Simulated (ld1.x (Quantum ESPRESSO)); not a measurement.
Pseudopotential generation for U (Z = 92): TM, PBE, scalar-relativistic.

| Quantity | Value |
| --- | --- |
| Element | U |
| Generator | ld1.x (Quantum ESPRESSO) 7.5 |
| Type | norm-conserving Troullier–Martins (Kleinman–Bylander form) |
| Functional | PBE |
| Relativity | scalar-relativistic |
| Frozen core | [Xe] 4f14 |
| Valence charge | 24 |
| Reference configuration | 5d10 5f3 6s2 6p6 6d1 7s1 7p1 |
| Partial waves | 6p (bound): rc 2.35 bohr; 5d (bound): rc 1.20 bohr; 5f (bound): rc 1.45 bohr; 6s (bound): rc 1.45 bohr |
| Local potential | the s channel |
| Core correction | Bessel-smoothed model core inside 0.90 bohr |

Occupied shells without a wave of their own: 6d, 7p, 7s. They enter only through the test configuration that unscreens the potential, and ld1.x also counts them in the model core charge.

Poles of the logarithmic derivatives, all-electron (AE) and pseudo (PS). s: poles at -3.3 (AE) and -3.3, 4.7 (PS) Ry. p: poles at -1.1 (AE) and -1.1 (PS) Ry. d: poles at -7.4, 1.9 (AE) and -7.4, 2.4 (PS) Ry. f: poles at -0.1 (AE) and -0.1 (PS) Ry. Test radius 2.55 bohr.

* Cutoffs needed: 120 Ry and 160 Ry (the cutoffs (Ry, on a coarse ladder) from which the occupation-weighted sum of valence levels, in a spherical-Bessel basis at the reference potential, stays within 10 and 1 mRy of its value at 400 Ry)
* Ghost test: no extra level below or beside the all-electron valence levels (p, d, f, s tested) (spherical-Bessel basis up to 400 Ry, 20 bohr box)
* Configuration tests: 3 of 7 tests not solved or not reliable; not counted: 5d10 5f3 6s2 6p6 6d1 7s2 7p0 (solver errors, printed error -5524 eV); 5d10 5f3 6s2 6p6 6d1.5 7s1.5 7p0 (solver errors, printed error -10.7 eV); 5d10 5f4 6s2 6p6 6d0 7s2 7p0 (pseudo-atom not self-consistent, printed error -5820 eV)

The potential misses its own reference levels by up to 0.7 eV. ld1.x takes every shell without a wave as core, so the model core holds the 6d, 7p, 7s electrons as well and exchange and correlation see them twice. This cancels in the reference configuration, but the file is broken for other ones, and its errors say nothing about a proper core correction.

The calculation behind this took 6.4 s on one thread (processor not recorded).
